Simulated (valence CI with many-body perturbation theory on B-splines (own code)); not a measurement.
**E1 line list for Es93+**

Computed by valence CI with perturbative core correlation (CI+MBPT): four valence electrons over a frozen Dirac-Fock core [He], a basis of 11 s, 11 p, 10 d, 8 f, 5 g, 2 h functions for each j, with the one-electron correlation potential Σ1, the two-electron term Σ2, the three-electron term Σ3, Breit, model QED; selected CI, second order for the rest, scaled by the run's own slope (own B-spline code, finite nucleus).

The last digits are not significant, and no measured levels were compared; by estimate large intervals hold to a few tenths of a per cent, small ones and those within an open d or f shell to about a per cent. Among the levels kept, up to 990 cm⁻¹ of a level comes from second order outside the variational space, and about a tenth of that is noise between levels of different J, which matters for small intervals.

Lines 101 to 150 of 584 in falling wavelength, among levels below 254310 × 10³ cm⁻¹, chosen from the strongest by gf and those to the six lowest levels. Wavelengths and rates use the calculated energies. Electric multipoles are in the length gauge, E1 and E2 with the static RPA response of the core. Weak lines are less certain than strong ones. Lines between different terms over intervals too small for the method are left out, as are lines whose strength nearly cancels. Where a level lies close to another of its J and parity, the split of strength between their lines is uncertain. The highest levels of a list are the least certain.

Levels are named by their leading jj configuration (3d3/2^4 stands for four electrons in 3d with j = 3/2), which in mixed levels can hold well under half, so a name can repeat and another be missing. Letters in brackets count levels of one name in rising energy.

```
λ vac (Å)                           Upper                           Lower   A (s⁻¹)  S (a.u.) with core polarisation  S without
    6.796          (2s 2p1/2^2 3d3/2) J=1          (2s 2p1/2^2 3p1/2) J=1  7.40e+12                         3.44e-03   3.44e-03
    6.792  (2s 2p1/2 2p3/2 3d3/2) J=2 [a]  (2s 2p1/2 2p3/2 3p1/2) J=2 [a]  1.01e+13                         7.85e-03   7.85e-03
    6.788          (2s^2 2p3/2 3d3/2) J=3          (2s^2 2p3/2 3p1/2) J=2  2.13e+13                         2.30e-02   2.30e-02
    6.780          (2s 2p1/2^2 3d3/2) J=2          (2s 2p1/2^2 3p1/2) J=1  2.15e+13                         1.66e-02   1.66e-02
    6.775          (2s 2p1/2^2 3p3/2) J=1             (2s 2p1/2^2 3s) J=0  2.05e+13                         9.44e-03   9.44e-03
    6.763  (2s 2p1/2 2p3/2 3d3/2) J=1 [a]  (2s 2p1/2 2p3/2 3p1/2) J=2 [a]  3.48e+12                         1.59e-03   1.59e-03
    6.760       (2p1/2^2 2p3/2 3d3/2) J=3       (2p1/2^2 2p3/2 3p1/2) J=2  1.30e+13                         1.38e-02   1.38e-02
    6.759          (2s^2 2p3/2 3d3/2) J=1          (2s^2 2p3/2 3p1/2) J=1  1.77e+13                         8.08e-03   8.08e-03
    6.758  (2s 2p1/2 2p3/2 3d3/2) J=2 [c]  (2s 2p1/2 2p3/2 3p1/2) J=2 [c]  6.47e+12                         4.93e-03   4.93e-03
    6.757          (2s^2 2p3/2 3d3/2) J=1          (2s^2 2p3/2 3p1/2) J=2  3.69e+12                         1.69e-03   1.69e-03
    6.757  (2s 2p1/2 2p3/2 3p3/2) J=1 [a]     (2s 2p1/2 2p3/2 3s) J=1 [a]  2.41e+13                         1.10e-02   1.10e-02
    6.756  (2s 2p1/2 2p3/2 3d3/2) J=2 [c]  (2s 2p1/2 2p3/2 3p1/2) J=1 [b]  1.42e+13                         1.08e-02   1.08e-02
    6.754  (2s 2p1/2 2p3/2 3d3/2) J=3 [a]  (2s 2p1/2 2p3/2 3p1/2) J=2 [a]  1.92e+13                         2.05e-02   2.05e-02
    6.754          (2s^2 2p1/2 3d3/2) J=2          (2s^2 2p1/2 3p1/2) J=1  2.18e+13                         1.65e-02   1.65e-02
    6.753  (2s 2p1/2 2p3/2 3d3/2) J=2 [a]  (2s 2p1/2 2p3/2 3p1/2) J=1 [a]  1.08e+13                         8.19e-03   8.19e-03
    6.749       (2p1/2^2 2p3/2 3d3/2) J=1       (2p1/2^2 2p3/2 3p1/2) J=1  1.83e+13                         8.32e-03   8.32e-03
    6.746       (2p1/2^2 2p3/2 3d3/2) J=1       (2p1/2^2 2p3/2 3p1/2) J=2  3.81e+12                         1.73e-03   1.73e-03
    6.739       (2p1/2^2 2p3/2 3p3/2) J=1          (2p1/2^2 2p3/2 3s) J=1  2.25e+13                         1.02e-02   1.02e-02
    6.736       (2p1/2^2 2p3/2 3p3/2) J=3          (2p1/2^2 2p3/2 3s) J=2  2.60e+13                         2.74e-02   2.74e-02
    6.735      (2s 2p1/2 2p3/2 3d3/2) J=4      (2s 2p1/2 2p3/2 3p1/2) J=3  2.18e+13                         2.96e-02   2.96e-02
    6.735          (2s 2p1/2^2 4f7/2) J=3       (2p1/2^2 2p3/2 3p1/2) J=2  7.42e+12                         7.83e-03   7.83e-03
    6.724  (2s 2p1/2 2p3/2 3d3/2) J=1 [a]  (2s 2p1/2 2p3/2 3p1/2) J=1 [a]  1.85e+13                         8.32e-03   8.32e-03
    6.722  (2s 2p1/2 2p3/2 3p3/2) J=3 [c]     (2s 2p1/2 2p3/2 3s) J=2 [c]  2.66e+13                         2.79e-02   2.79e-02
    6.720  (2s 2p1/2 2p3/2 3p3/2) J=2 [b]     (2s 2p1/2 2p3/2 3s) J=2 [b]  1.84e+13                         1.38e-02   1.38e-02
    6.717  (2s 2p1/2 2p3/2 3p3/2) J=2 [c]     (2s 2p1/2 2p3/2 3s) J=1 [c]  2.55e+13                         1.91e-02   1.91e-02
    6.716          (2s^2 2p3/2 3d3/2) J=0          (2s^2 2p3/2 3p1/2) J=1  2.18e+13                         3.25e-03   3.25e-03
    6.712  (2s 2p1/2 2p3/2 3p3/2) J=2 [c]     (2s 2p1/2 2p3/2 3s) J=2 [c]  2.35e+12                         1.76e-03   1.76e-03
    6.712  (2s 2p1/2 2p3/2 3d3/2) J=1 [c]      (2s 2p1/2 2p3/2 3p1/2) J=0  1.48e+13                         6.64e-03   6.64e-03
    6.711  (2s 2p1/2 2p3/2 3d3/2) J=3 [c]  (2s 2p1/2 2p3/2 3p1/2) J=2 [c]  1.83e+13                         1.92e-02   1.92e-02
    6.709  (2s 2p1/2 2p3/2 3d3/2) J=1 [c]  (2s 2p1/2 2p3/2 3p1/2) J=1 [b]  4.80e+12                         2.15e-03   2.15e-03
    6.706       (2p1/2^2 2p3/2 3d3/2) J=0       (2p1/2^2 2p3/2 3p1/2) J=1  2.26e+13                         3.36e-03   3.36e-03
    6.706          (2s^2 2p3/2 3p3/2) J=1             (2s^2 2p3/2 3s) J=1  2.64e+13                         1.18e-02   1.18e-02
    6.700  (2s 2p1/2 2p3/2 3d3/2) J=3 [b]      (2s 2p1/2 2p3/2 3p1/2) J=3  1.05e+13                         1.09e-02   1.09e-02
    6.698  (2s 2p1/2 2p3/2 3d3/2) J=0 [a]  (2s 2p1/2 2p3/2 3p1/2) J=1 [a]  2.27e+13                         3.37e-03   3.37e-03
    6.687       (2p1/2^2 2p3/2 3p3/2) J=1          (2p1/2^2 2p3/2 3s) J=2  4.76e+12                         2.11e-03   2.11e-03
    6.680  (2s 2p1/2 2p3/2 3p3/2) J=2 [a]     (2s 2p1/2 2p3/2 3s) J=1 [a]  1.16e+13                         8.55e-03   8.55e-03
    6.680          (2s^2 2p3/2 3d5/2) J=2     (2s 2p1/2 2p3/2 3s) J=2 [c]  4.81e+12                         3.54e-03   3.54e-03
    6.662          (2s^2 2p3/2 3p3/2) J=3             (2s^2 2p3/2 3s) J=2  3.26e+13                         3.33e-02   3.33e-02
    6.660  (2s 2p1/2 2p3/2 3p3/2) J=3 [b]     (2s 2p1/2 2p3/2 3s) J=2 [b]  1.24e+13                         1.27e-02   1.27e-02
    6.660  (2s 2p1/2 2p3/2 3d3/2) J=2 [b]      (2s 2p1/2 2p3/2 3p1/2) J=3  5.29e+12                         3.86e-03   3.86e-03
    6.659      (2s 2p1/2 2p3/2 3p3/2) J=4         (2s 2p1/2 2p3/2 3s) J=3  3.22e+13                         4.22e-02   4.22e-02
    6.655          (2s^2 2p3/2 3p3/2) J=1             (2s^2 2p3/2 3s) J=2  5.55e+12                         2.42e-03   2.42e-03
    6.651  (2s 2p1/2 2p3/2 3p3/2) J=3 [a]     (2s 2p1/2 2p3/2 3s) J=2 [a]  3.23e+13                         3.28e-02   3.28e-02
    6.650          (2s^2 2p1/2 3d3/2) J=1          (2s^2 2p1/2 3p1/2) J=1  7.94e+12                         3.46e-03   3.46e-03
    6.644  (2s 2p1/2 2p3/2 3d3/2) J=1 [d]  (2s 2p1/2 2p3/2 3p1/2) J=2 [c]  3.68e+12                         1.60e-03   1.60e-03
    6.643  (2s 2p1/2 2p3/2 3d3/2) J=1 [d]  (2s 2p1/2 2p3/2 3p1/2) J=1 [b]  6.73e+12                         2.92e-03   2.92e-03
    6.639  (2s 2p1/2 2p3/2 3p3/2) J=1 [b]     (2s 2p1/2 2p3/2 3s) J=2 [b]  2.58e+13                         1.12e-02   1.12e-02
    6.634       (2p1/2^2 2p3/2 3p3/2) J=2          (2p1/2^2 2p3/2 3s) J=1  8.65e+12                         6.23e-03   6.23e-03
    6.621          (2s^2 2p3/2 3d5/2) J=2     (2s 2p1/2 2p3/2 3s) J=1 [b]  3.75e+12                         2.69e-03   2.69e-03
    6.620  (2s 2p1/2 2p3/2 3d3/2) J=2 [d]  (2s 2p1/2 2p3/2 3p1/2) J=2 [c]  4.20e+12                         3.01e-03   3.01e-03
```

Run time: the calculation behind this took 1.7 min (wall time) on one thread of Arm Neoverse V1. The host was shared with other jobs.
